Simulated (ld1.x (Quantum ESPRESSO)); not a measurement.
# Np (Z = 93): RRKJ pseudisation with PBE, scalar-relativistic reference atom.

Input for ld1.x (Quantum ESPRESSO) 7.5:

```
&input
   title='Np', zed=93., rel=1, dft='PBE', iswitch=3,
   config='[Rn] 5f4 6d1 7s1.75 7p0',
   nld=4, rlderiv=2.95, eminld=-6.0, emaxld=5.0, deld=0.02
 /
 &inputp
   pseudotype=2, tm=.false., rho0=0.02, lloc=-1, rcloc=1.05,
   nlcc=.false.,
   file_pseudopw='Np.UPF', file_wfcaegen='ae.wfc', file_wfcncgen='nc.wfc', file_beta='beta', file_chi='chi'
 /
4
6S  1  0   2.00   0.00  1.85  1.85  0.0
6P  2  1   6.00   0.00  2.45  2.45  0.0
6D  3  2   1.00   0.00  2.70  2.70  0.0
5F  4  3   4.00   0.00  1.40  1.40  0.0
 &test
   configts(1)='5f4 6s2 6p6 6d1 7s1.75 7p0'
 /
```

Command:

```bash
ld1.x < Np.in > Np.out
```

Resulting log (shortened: banner, matrices, multipoles, cross overlaps and the repeated all-electron block are left out):

```
[... start of the log left out ...]
      Generating local potential from pseudized AE potential:
      Matching radius rcloc =   1.0500

      Local pseudo, rcloc= 1.043 Estimated cut-off energy=    22.85 Ry

      Wfc   6S  rcut= 1.854  Estimated cut-off energy=       15.22 Ry
      Using 4 Bessel functions for this wfc, rho(0) = 0.020
      This function has    0 nodes for 0 < r <    1.854

      Wfc   6P  rcut= 2.441  Estimated cut-off energy=       30.66 Ry
      This function has    0 nodes for 0 < r <    2.441

      Wfc   6D  rcut= 2.698  Estimated cut-off energy=       31.77 Ry
      This function has    0 nodes for 0 < r <    2.698

      Wfc   5F  rcut= 1.408  Estimated cut-off energy=      148.61 Ry
      This function has    0 nodes for 0 < r <    1.408

       Warning: n=2, l=0 expected 1 nodes, found 2
       Setting wfc to zero for this iteration
       (This warning will only be printed once per wavefunction)

     ------------------- End of pseudopotential generation -------------------

     Computing logarithmic derivative in   2.96290
     Message from routine compute phi:
     negative determinant

      ld=  -0.126269 f2ae -0.161557 faenor  0.491574

 %%%%%%%%%%%%%%%%%%%%%%%%%%%%%%%%%%%%%%%%%%%%%%%%%%%%%%%%%%%%%%%%%%%%%%%%%%%%%%
     Error in routine run_pseudo (1):
     Errors in PS-KS equation
 %%%%%%%%%%%%%%%%%%%%%%%%%%%%%%%%%%%%%%%%%%%%%%%%%%%%%%%%%%%%%%%%%%%%%%%%%%%%%%

     stopping ...
```

The run stopped because the pseudo-atom solver did not find the valence states with the expected number of nodes, which is the usual sign of a ghost state.

The run took about 0.56 s on one core of a shared server CPU.
